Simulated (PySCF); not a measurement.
C2H7NSi.
SMILES with atom numbers: `[CH3:1]/[N:2]=[CH:3]/[SiH3:4]` (hydrogens: H5, H6, H7 on C1; H8 on C3; H9, H10, H11 on Si4)

The same species was optimised twice, with GFN2-xTB and with PBE0-D3(BJ)/def2-SVP (PySCF), and the same property calculations (PySCF, gas phase) were run on both structures.

| coordinate | GFN2-xTB | PBE0-D3(BJ)/def2-SVP | change |
| --- | --- | --- | --- |
| N2=C3 (Å) | 1.257 | 1.269 | +0.012 |
| C1–H6 (Å) | 1.091 | 1.102 | +0.011 |
| C1–H5 (Å) | 1.091 | 1.102 | +0.011 |
| C3–H8 (Å) | 1.106 | 1.116 | +0.010 |
| C1–H7 (Å) | 1.100 | 1.109 | +0.009 |
| C3–Si4 (Å) | 1.887 | 1.894 | +0.007 |
| C1–N2 (Å) | 1.428 | 1.434 | +0.006 |
| N2–C3–Si4 (°) | 120.5 | 118.3 | -2.2 |
| Si4–C3–H8 (°) | 118.8 | 120.9 | +2.1 |
| C1–N2–C3 (°) | 121.0 | 119.3 | -1.7 |
| H5–C1–H6 (°) | 107.6 | 106.1 | -1.5 |
| N2–C1–H5 (°) | 108.1 | 109.2 | +1.1 |
| N2–C1–H6 (°) | 108.2 | 109.2 | +1.0 |
| H5–C1–H7 (°) | 109.6 | 109.0 | -0.6 |
| H6–C1–H7 (°) | 109.5 | 109.0 | -0.5 |

Rotational constants: A = 31296, B = 2441, C = 2358 MHz (GFN2-xTB) against A = 30144, B = 2443, C = 2356 MHz (PBE0-D3(BJ)/def2-SVP). Atoms that the bonding makes alike are paired by their places after alignment. End groups have turned between the structures, so H9, H10, H11 are left out of the comparison.

On the GFN2-xTB structure: lowest singlet, TDDFT (eV) 4.38 [PBE0/def2-SVPD]; lowest triplet, Tamm–Dancoff (eV) 3.51 [PBE0/def2-SVPD]; isotropic polarisability (au) 63.5 [PBE0/def2-SVPD]; HOMO (eV) -7.00 [PBE0/def2-SVPD]; LUMO (eV) -0.69 [PBE0/def2-SVPD]; dipole (D) 1.31 [PBE0/def2-SVPD]; HOMO (eV) -6.95 [PBE0/pcSseg-1]; LUMO (eV) -0.52 [PBE0/pcSseg-1]; dipole (D) 1.32 [PBE0/pcSseg-1]; GIAO shielding of C1 (ppm) 128.7 [PBE0/pcSseg-1]; GIAO shielding of N2 (ppm) -185.4 [PBE0/pcSseg-1]; GIAO shielding of C3 (ppm) 12.4 [PBE0/pcSseg-1]; GIAO shielding of Si4 (ppm) 425.2 [PBE0/pcSseg-1]; C1s of C1 (eV) 291.40 [delta-SCF UKS SCAN, pcX-2 on the ionised atom, pcseg-1 elsewhere, spin-free X2C]; N1s of N2 (eV) 404.71 [delta-SCF UKS SCAN, pcX-2 on the ionised atom, pcseg-1 elsewhere, spin-free X2C]; C1s of C3 (eV) 291.09 [delta-SCF UKS SCAN, pcX-2 on the ionised atom, pcseg-1 elsewhere, spin-free X2C]; Si1s of Si4 (eV) 1846.33 [delta-SCF UKS SCAN, pcX-2 on the ionised atom, pcseg-1 elsewhere, spin-free X2C]; Si2p of Si4 (eV) 106.85 [delta-SCF UKS SCAN, pcX-2 on the ionised atom, pcseg-1 elsewhere, spin-free X2C].

Question: What do these properties become on the PBE0-D3(BJ)/def2-SVP structure?

Answer: 
| property | level | on GFN2-xTB | on PBE0-D3(BJ)/def2-SVP | change |
| --- | --- | --- | --- | --- |
| lowest singlet, TDDFT (eV) | PBE0/def2-SVPD | 4.38 | 4.28 | -0.10 |
| lowest triplet, Tamm–Dancoff (eV) | PBE0/def2-SVPD | 3.51 | 3.44 | -0.07 |
| isotropic polarisability (au) | PBE0/def2-SVPD | 63.5 | 64.7 | +1.2 |
| HOMO (eV) | PBE0/def2-SVPD | -7.00 | -7.21 | -0.21 |
| LUMO (eV) | PBE0/def2-SVPD | -0.69 | -1.05 | -0.36 |
| dipole (D) | PBE0/def2-SVPD | 1.31 | 1.53 | +0.22 |
| energy, GFN2-xTB geometry as zero (kcal/mol) | PBE0/def2-SVPD | 0.0 | -0.5 | -0.5 |
| HOMO (eV) | PBE0/pcSseg-1 | -6.95 | -7.17 | -0.22 |
| LUMO (eV) | PBE0/pcSseg-1 | -0.52 | -0.91 | -0.39 |
| dipole (D) | PBE0/pcSseg-1 | 1.32 | 1.55 | +0.23 |
| energy, GFN2-xTB geometry as zero (kcal/mol) | PBE0/pcSseg-1 | 0.0 | -0.5 | -0.5 |
| GIAO shielding of C1 (ppm) | PBE0/pcSseg-1 | 128.7 | 126.1 | -2.6 |
| GIAO shielding of N2 (ppm) | PBE0/pcSseg-1 | -185.4 | -200.4 | -15.0 |
| GIAO shielding of C3 (ppm) | PBE0/pcSseg-1 | 12.4 | 9.1 | -3.3 |
| GIAO shielding of Si4 (ppm) | PBE0/pcSseg-1 | 425.2 | 432.9 | +7.7 |
| C1s of C1 (eV) | delta-SCF UKS SCAN, pcX-2 on the ionised atom, pcseg-1 elsewhere, spin-free X2C | 291.40 | 291.49 | +0.09 |
| N1s of N2 (eV) | delta-SCF UKS SCAN, pcX-2 on the ionised atom, pcseg-1 elsewhere, spin-free X2C | 404.71 | 404.84 | +0.13 |
| C1s of C3 (eV) | delta-SCF UKS SCAN, pcX-2 on the ionised atom, pcseg-1 elsewhere, spin-free X2C | 291.09 | 291.21 | +0.12 |
| Si1s of Si4 (eV) | delta-SCF UKS SCAN, pcX-2 on the ionised atom, pcseg-1 elsewhere, spin-free X2C | 1846.33 | 1846.48 | +0.15 |
| Si2p of Si4 (eV) | delta-SCF UKS SCAN, pcX-2 on the ionised atom, pcseg-1 elsewhere, spin-free X2C | 106.85 | 106.94 | +0.09 |

The heavy atoms differ by 0.014 Å rms after alignment. Among the bonds compared C1–H5, C1–H6 and N2=C3 change most and about equally (+0.011 to +0.012 Å). Changes are differences of the printed values. Neither structure is proved a minimum here.

Timing: 7 timed runs behind this (inputs of 11 atoms) took 6.2 to 26 s of wall time each (median 17 s), on one thread of Arm Neoverse V1 (where recorded). For example: PBE0/pcSseg-1 NMR shielding (2 runs), 6.2 to 7.4 s each; TDDFT PBE0/def2-SVPD (2 runs), 9.3 to 18 s each; PBE0-D3(BJ)/def2-SVP geometry optimisation, 17 s. The times give a sense of scale, and aren't a controlled comparison. Some hosts were shared, so the times are rough.
